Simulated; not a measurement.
Br V, configuration [Ar] 3d10 4s2 4p0.5 5p0.5 (fractional occupations, a model configuration). All-electron calculation, Dirac Kohn-Sham, exchange-only PBE, spin-unpolarised, spherical densities, point nucleus; open shells fill j = l - 1/2 first. Program: a radial shooting solver on a logarithmic mesh with Libxc functionals.

Normalised radial functions P(r) = r R(r) (large component), r in bohr:

r,4d3/2
0.002527,0.0000
0.003371,0.0000
0.00446,0.0000
0.005948,0.0001
0.007934,0.0001
0.0105,0.0003
0.014,0.0006
0.01853,0.0012
0.02471,0.0027
0.03269,0.0055
0.0436,0.0115
0.05816,0.0232
0.07695,0.0439
0.1026,0.0800
0.1358,0.1337
0.1811,0.2071
0.2416,0.2858
0.3196,0.3388
0.4263,0.3282
0.564,0.2218
0.7523,0.0080
1.003,-0.2790
1.328,-0.5554
1.771,-0.7234
2.343,-0.6866
3.125,-0.4616
4.135,-0.2076
5.514,-0.0539
7.355,-0.0067
9.732,-0.0003

4d3/2 (empty): eigenvalue -32.682 eV, 1 radial node at r = 0.759 bohr, <r> = 2.22 bohr, 90 % of the charge inside 3.31 bohr.

Timing: the run behind this took 0.12 s (wall time) on one thread (processor not recorded).
